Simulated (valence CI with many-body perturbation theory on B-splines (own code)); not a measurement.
Values are calculated unless marked as measured or tabulated.
Hyperfine factors and g values of Es LXXXVI

Method: relativistic CI+MBPT: four valence electrons over a frozen Dirac-Fock core [Ne], a basis of 11 s, 11 p, 9 d, 7 f, 5 g, 2 h, 1 i functions for each j, with the one-electron correlation potential Σ1, the two-electron term Σ2, the three-electron term Σ3, Breit, model QED; selected CI, second order for the rest (own B-spline code, finite nucleus).

The last digits are not significant, and no measured levels were compared; by estimate large intervals hold to a few tenths of a per cent, small ones and those within an open d or f shell to about a per cent.

A/g_I is the dipole constant over the nuclear g factor μ/I (μ in nuclear magnetons, uniformly magnetised nucleus), B/Q the quadrupole constant per barn. Both hold the static response of the core; the bare values leave it out. Large factors of s and p1/2 electrons are usually good to 5 to 10 %; those of open d and f shells near neutrality can be off by tens of per cent, and small factors of p3/2, d and f electrons come from cancelling terms and can be off by a factor of two or in sign, in half-filled shells by more. B is blank for J = 1/2, where it vanishes, and for nearly pure S terms. Energies count from the lowest level. Levels with J = 0 are left out.

Levels are named by their leading jj configuration (3d3/2^4 stands for four electrons in 3d with j = 3/2), which in mixed levels can hold well under half, so a name can repeat and another be missing. Letters in brackets count levels of one name in rising energy.

```
                         Level  E (Ry)      g  A/g_I (MHz)  A/g_I bare  B/Q (MHz/b)  B/Q bare
        (3s^2 3p1/2 3p3/2) J=1  110.91  1.478     -1900000    -1860000       664000    657000
        (3s^2 3p1/2 3p3/2) J=2  111.80  1.141      3110000     3070000      1290000   1270000
        (3s 3p1/2^2 3p3/2) J=2  131.39  1.471      7340000     7220000      1270000   1260000
        (3s 3p1/2^2 3p3/2) J=1  133.72  1.028     -5120000    -5020000       552000    548000
        (3s^2 3p1/2 3d3/2) J=2  134.32  0.751      2990000     2960000       287000    292000
        (3s^2 3p1/2 3d3/2) J=1  139.94  0.908     -3460000    -3390000       288000    288000
        (3s 3p1/2^2 3d3/2) J=1  155.34  0.460     -6630000    -6500000       120000    123000
        (3s 3p1/2^2 3d3/2) J=2  156.18  1.087      7260000     7150000       236000    241000
        (3s^2 3p1/2 3d5/2) J=2  159.32  1.268     -1560000    -1520000       200000    202000
        (3s^2 3p1/2 3d5/2) J=3  159.59  1.086      1870000     1850000       223000    226000
        (3s 3p1/2^2 3d5/2) J=3  179.86  1.316      4790000     4720000       217000    220000
        (3s 3p1/2^2 3d5/2) J=2  181.43  1.032     -4530000    -4440000       178000    181000
            (3s^2 3p3/2^2) J=2  223.62  1.305       618000      614000        42100     41700
    (3s 3p1/2 3p3/2^2) J=2 [a]  240.98  1.503      4030000     3970000       114000    113000
        (3s 3p1/2 3p3/2^2) J=3  243.11  1.295      6560000     6460000        64800     64300
    (3s 3p1/2 3p3/2^2) J=2 [b]  245.23  1.100      1130000     1130000       -10200     -9740
    (3s 3p1/2 3p3/2^2) J=1 [a]  245.58  1.228      3570000     3520000      -828000   -821000
    (3s 3p1/2 3p3/2^2) J=1 [b]  247.21  1.310      6470000     6370000       768000    761000
        (3s^2 3p3/2 3d3/2) J=3  249.33  1.057       739000      738000      1500000   1490000
        (3s^2 3p3/2 3d3/2) J=1  250.58  1.127       932000      927000      -690000   -685000
        (3s^2 3p3/2 3d3/2) J=2  250.79  1.043      -352000     -333000       -68600    -67900
(3s 3p1/2 3p3/2 3d3/2) J=2 [a]  263.23  1.082      1570000     1550000       -84200    -83500
(3s 3p1/2 3p3/2 3d3/2) J=1 [a]  263.96  1.084      2300000     2280000      -598000   -595000
(3s 3p1/2 3p3/2 3d3/2) J=3 [a]  264.58  1.099      4170000     4110000       550000    548000
         (3p1/2^2 3p3/2^2) J=2  266.44  1.245      3650000     3600000       -63700    -65000
    (3s 3p1/2 3p3/2 3d3/2) J=4  266.46  1.119      5180000     5100000      1440000   1440000
(3s 3p1/2 3p3/2 3d3/2) J=2 [b]  267.76  0.900      3530000     3480000      -465000   -459000
(3s 3p1/2 3p3/2 3d3/2) J=3 [b]  268.83  1.135      3570000     3520000      1030000   1020000
(3s 3p1/2 3p3/2 3d3/2) J=1 [b]  269.38  1.442     1.06e+07    1.04e+07       454000    451000
        (3s^2 3p3/2 3d5/2) J=4  269.60  1.225       308000      311000      1600000   1590000
(3s 3p1/2 3p3/2 3d3/2) J=3 [c]  269.63  1.019      1480000     1470000      1170000   1160000
(3s 3p1/2 3p3/2 3d3/2) J=1 [c]  269.77  0.944      9380000     9230000       263000    263000
(3s 3p1/2 3p3/2 3d3/2) J=2 [c]  270.17  1.252      1710000     1690000       687000    679000
        (3s^2 3p3/2 3d5/2) J=2  270.76  1.198       182000      188000      -868000   -858000
```

Cost: the calculation behind this took 3.5 min of wall time on one thread of Arm Neoverse V1. The host was shared with other jobs.
